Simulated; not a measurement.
Reactions of CH5NSSe, SMILES `NC(S)[SeH]`.

Program: an electronic-structure code. Geometries: PBE0-D4/def2-TZVP. ΔE: electronic, gas phase. CBS: MP2 limit from def2 TZ/QZ plus the TZ coupled-cluster correction, frozen cores. This one scheme is used for every species, atoms too. For atomizations the MP2-based limit and the directly extrapolated one differ by several kJ/mol either way, and by 10 to 25 for some Ge, Se and Sn compounds, so smaller differences from it don't rank the levels. Open shells (•) are unrestricted, without spin–orbit coupling. Spin–orbit coupling would lower the free atoms: a little for C, S; clearly for Se. def2 core potentials past Kr. Bonds to In, Se are less sure, by a few kJ/mol each and by 10 to 20 or more in all where they break to atoms, as the def2 sets lack core-valence functions. Scalar relativity is left out up to krypton. One conformer a species, not always the lowest.

(1) Order these by ΔE at CCSD(T)/CBS, lowest first. (An estimate is asked.)
A. `NC(S)[SeH]` + `[F][AlH][NH][SiH3]` → `[SiH3][NH][AlH][SeH]` + `NC(F)S`
B. `NC(S)[SeH]` + `BN` → `NBC(N)S` + H₂Se
C. `NC(S)[SeH]` + `C[SiH]1[NH][AlH]1` → `[SeH][SiH]1[NH][AlH]1` + `CC(N)S`
D. `NC(S)[SeH]` → C• + 5 H• + N• + S• + Se•
E. `NC(S)[SeH]` + `[Cl][InH2]` → `[Cl][InH][SeH]` + `NCS`
F. `NC(S)[SeH]` + `C[SiH2]F` → `C[SiH](F)[SeH]` + `NCS`
G. `NC(S)[SeH]` + H–F → `NC(F)S` + H₂Se
H. `NC(S)[SeH]` + H₂ → H₂Se + `NCS`

Largest T1 diagnostic: 0.014, for `[Cl][InH2]`.

## Answers

(1) E (-151.1 kJ/mol), F (-104.3 kJ/mol), C (-82.7 kJ/mol), H (-52.0 kJ/mol), B (-32.5 kJ/mol), G (+22.5 kJ/mol), A (+83.8 kJ/mol), D (+2861.0 kJ/mol).

Wall times of runs on species here (2 to 12 atoms): PBE0-D4/def2-TZVP relaxation (17 runs), 0.15 to 43 s each; PBE0-D4/def2-TZVP vibrational analysis (16 runs), 0.15 s to 3.2 min each. They ran on 2 to 4 threads of various AMD EPYC, Arm Neoverse and Intel Xeon processors (where recorded). Some hosts were shared with other jobs. The program was a development build.
